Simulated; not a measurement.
`C#C[SiH2][GeH3]` + `CC[SiH3]` → `C[CH]([SiH3])[GeH3]` + `C#C[SiH3]`  (formal exchange of groups at a Ge–Si bond)

Gas-phase electronic energies from the program, PBE0-D4/def2-TZVP geometries. CCSD(T)/CBS adds triple-zeta CCSD(T) − MP2 to the extrapolated MP2 energy (def2 sets, frozen cores). Functionals use def2-TZVPP. B3LYP here is the variant with VWN-RPA as its local correlation; programs differ in this. For Ge outer-core shells are correlated without core-valence functions, which leaves a few kJ/mol of doubt a bond. Scalar relativity is left out up to krypton.

```csv
level,ΔE (eV)
PBE-D4,0.42
B3LYP-D4,0.36
r2SCAN,0.39
CCSD/def2-TZVPP,0.28
```

What does CCSD(T)/CBS give? (An estimate is asked.)

The program gave: +0.27 eV. The listed levels differ from it by 0.15, 0.09, 0.12, 0.01 eV.

Largest T1 diagnostic among the species: 0.013.

In def2-TZVPP, CCSD(T) changes the Hartree–Fock value by −0.07 eV (the triples alone add −0.01 eV) and MP2 changes it by −0.12 eV. The D4 term adds −0.06 eV with B3LYP and −0.03 eV with PBE0; it sums over pairs of atoms, weighted by their polarisabilities, and B3LYP, whose exchange is more repulsive, gets the larger term.

CCSD(T)/CBS has its own doubt, a few kJ/mol and more with outer-core shells, so smaller differences from it don't rank the levels.

Wall-clock times of runs on species here (7 to 14 atoms): PBE-D4/def2-TZVPP single point (4 runs), 0.85 to 4.5 s each on 2 to 4 threads, plus one NVIDIA H100 GPU for one of the runs; PBE0-D4/def2-TZVP vibrational analysis (3 runs), 29 s to 2 min each on 2 to 4 threads. They ran on AMD EPYC 7R13 or Arm Neoverse N1 (where recorded). Some hosts and some GPUs were shared with other jobs. The program was a development build.
